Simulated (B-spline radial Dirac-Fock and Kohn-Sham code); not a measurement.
**Run log: Rn**

ΔSCF core binding energies without Breit or QED terms, calculated with a B-spline atomic structure program. Keys: rel is the Hamiltonian (dirac, or spin-free x2c and nr, where L3 and M5 stand for the whole 2p and 3d shells), method is hf or an exchange,correlation pair (spin-unpolarised, also for the hole states), nuc the nuclear model, radius_factor scales its radius, rmax is the box in bohr, h the logarithmic mesh step, order the B-spline order, points the quadrature points per cell, c_factor scales the speed of light, and damp, ndamp, maxit and tol steer the iteration. The run stops when the commutator error falls below 10·tol·max(1, Z/10), or the numerical noise floor, and the energy has settled to about 1e-8 Ha; the virial ratio is −V/T.

Input (task.json):

```json
{"items": [{"Z": 86, "q": 0, "cfg": [[1, 0, 2], [2, 0, 2], [2, 1, 6], [3, 0, 2], [3, 1, 6], [3, 2, 10], [4, 0, 2], [4, 1, 6], [4, 2, 10], [4, 3, 14], [5, 0, 2], [5, 1, 6], [5, 2, 10], [6, 0, 2], [6, 1, 6]], "A": 222, "rrms": 5.6915, "do": "settings", "holes": ["K", "L3", "M5"],
  "settings": [{"rel": "dirac", "method": "hf", "nuc": "fermi", "radius_factor": 1.0, "rmax": 45.0, "h": 0.3, "order": 4, "points": 10, "c_factor": 1.0, "maxit": 55, "damp": 0.5, "ndamp": 3, "tol": 1e-08}]}]}
```

Command: `python xray2_run.py task.json out`

Ground-state iterations:

```
iter   energy (Ha)        error
   1   -23600.59072722  2.62e+00
   2   -23601.44674475  1.77e-01
   3   -23601.70247351  4.32e-02
   4   -23601.70731601  1.87e-02
   5   -23601.70805995  2.54e-03
   6   -23601.70813103  1.11e-03
   7   -23601.70814529  2.31e-04
   8   -23601.70814748  4.62e-05
   9   -23601.70814760  1.18e-05
  10   -23601.70814760  1.57e-06
  11   -23601.70814760  8.96e-08
```

The ground state converged in 11 iterations, with total energy -23601.70815 Ha, virial ratio 1.84456 and highest orbital energy -10.45 eV. ΔSCF binding energies: K (1s) 98979.8 eV, L3 (2p3/2) 14663.7 eV, M5 (3d5/2) 2897.1 eV.

Q: One setting is unsound. Which, and why?

A: order is too low for an accurate radial basis. With the default settings (Dirac Hartree-Fock): The ground state converged in 11 iterations, with total energy -23601.87330 Ha, virial ratio 1.84456 and highest orbital energy -10.45 eV. ΔSCF binding energies: K (1s) 98979.7 eV, L3 (2p3/2) 14663.6 eV, M5 (3d5/2) 2896.9 eV.
